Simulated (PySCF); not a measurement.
Q: Write Cartesian coordinates for `FCc1cc[c]([GeH3])cc1` as optimised with PBE0-D3(BJ)/def2-SVP.

A: 
```
atom  x, y, z in Å
F1    -3.0871    1.3374   -0.9026
C2    -2.6672    0.2397   -0.1851
C3    -1.1698    0.1850   -0.1226
C4    -0.4385   -0.4850   -1.1064
C5     0.9547   -0.4872   -1.0799
C6     1.6527    0.1855   -0.0695
Ge7    3.6009    0.1984   -0.0434
C8     0.9160    0.8562    0.9165
C9    -0.4754    0.8566    0.8885
H10   -3.0678   -0.6650   -0.6721
H11   -3.0947    0.3084    0.8293
H12   -0.9666   -1.0144   -1.9045
H13    1.5018   -1.0242   -1.8599
H14    4.1336    1.6090   -0.3598
H15    4.1179   -0.7904   -1.1034
H16    4.1149   -0.2142    1.3485
H17    1.4307    1.3871    1.7228
H18   -1.0342    1.3867    1.6651
```

Orientation and origin are arbitrary. Atoms count from 1 in this order. Ge7 (germanium bonded to C and 3 H) is tetrahedral (angles from 108.4° to 110.4°). Of the pairs four or more bonds apart, H10···H12 is among the closest relative to their van der Waals radii: 2.46 Å, 103 % of the sum of Bondi's values. The 6-membered ring C3–C4–C5–C6–C8–C9 has internal angles of 118.4° to 120.8°; it is planar, 0.00 Å rms from its mean plane, widest ring torsion 0°. The 7 C–C bonds span 1.392 Å (C8–C9, aromatic) to 1.500 Å (C2–C3, drawn single), a spread of 0.108 Å.

Bonds between heavy atoms (Å): F1–C2 1.377, C2–C3 1.500, C3–C4 1.397, C4–C5 1.393, C5–C6 1.400, C6–Ge7 1.948, C6–C8 1.402, C8–C9 1.392, C3–C9 1.398.

The calculation used PySCF 2.14.0, PBE0-D3(BJ)/def2-SVP geometry optimisation, gas phase.

PBE0-D3(BJ)/def2-SVP frequencies: not computed here. The numbers are those of one conformer (F1–C2–C3–C4 -90°).

Hardware: an Arm Neoverse N1 with one thread, on a shared host. Cost: 3.9 min, 0.86 GiB resident at most. That covers the optimisation of the geometry.
